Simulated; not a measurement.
Values are calculated unless marked as measured or tabulated.
Ionisation of the hassium ion Hs+, [Rn] 5f14 6d5 7s2, to Hs2+, [Rn] 5f14 6d5 7s1, under several functionals. Scalar-relativistic Kohn-Sham, spin-unpolarised, spherical densities, point nucleus; a radial shooting solver on a logarithmic mesh with Libxc functionals.

functional,E(Hs+) (hartree),Exc (hartree),IE (eV),-e(HOMO) (eV),<r> HOMO (bohr),IE error (eV)
"LDA (Slater exchange, VWN5 correlation)",-42604.1261,-617.3093,20.121,14.360,1.955,+1.921
PW91,-42627.4976,-640.2464,19.886,14.159,1.957,+1.686
exchange-only LDA,-42592.2836,-605.3731,18.905,13.024,1.971,+0.705
OLYP,-42637.2988,-650.5258,19.536,14.000,1.943,+1.336
RPBE,-42625.8557,-638.6521,19.697,14.019,1.956,+1.497
BP86,-42628.3092,-641.0386,19.986,14.232,1.957,+1.786
PBEsol,-42614.9752,-627.9339,19.870,14.146,1.955,+1.670

NIST Atomic Spectra Database: 18.2 eV (semi-empirical). Closest: exchange-only LDA. The Delta-SCF values span 1.22 eV, the total energies 45.02 hartree. The highest occupied level is 6d. Spin polarisation and multiplet splitting are left out, so open shells lie too high by an amount that depends on their filling. Spin-orbit splitting is averaged out at the scalar-relativistic level.

Beside tabulated values, note that spin-unpolarised runs miss the spin-polarisation part of the exchange energy of open shells, and scalar-relativistic runs lack spin-orbit coupling.

Timing: 14 timed runs behind this took 0.26 to 0.3 s of wall time each (median 0.28 s), on one thread (processor not recorded).
